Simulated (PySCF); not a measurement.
Here is a job for PySCF.
```python
from pyscf import gto, scf, cc

mol = gto.M(
    atom='''
O     1.21306943   -0.14410509   -0.06170642
C     0.10887143   -0.00061822   -0.02177577
O    -1.06740096    0.07785148    0.11883730
H    -1.81857638    0.53373819   -0.32639241
''',
    basis='6-31g*',
    charge=1,
    verbose=4,
)

mf = scf.RHF(mol)
mf.kernel()

mycc = cc.CCSD(mf, frozen=4)
mycc.kernel()
et = mycc.ccsd_t()
print('E(CCSD(T)) = %.10f' % (mycc.e_tot + et))
```

Here frozen=4 leaves out of the correlation treatment the three 1s cores and also the lowest valence orbital.

Question: Give the coupled-cluster correlation energy (without the perturbative part) at the level CCSD(T)/6-31G* (PySCF).

Answer: -0.4011 Eh

Question: What is the computed nuclear repulsion energy (CCSD(T)/6-31G*)?

Answer: 66.1520 Eh

Question: Predict the SCF-reference Mulliken (on the basis functions themselves) charges in atom order from CCSD(T)/6-31G*.

Answer: O1 -0.18, C2 1.09, O3 -0.54, H4 0.64

Question: Give the T1 diagnostic at the level CCSD(T)/6-31G*.

Answer: 0.018
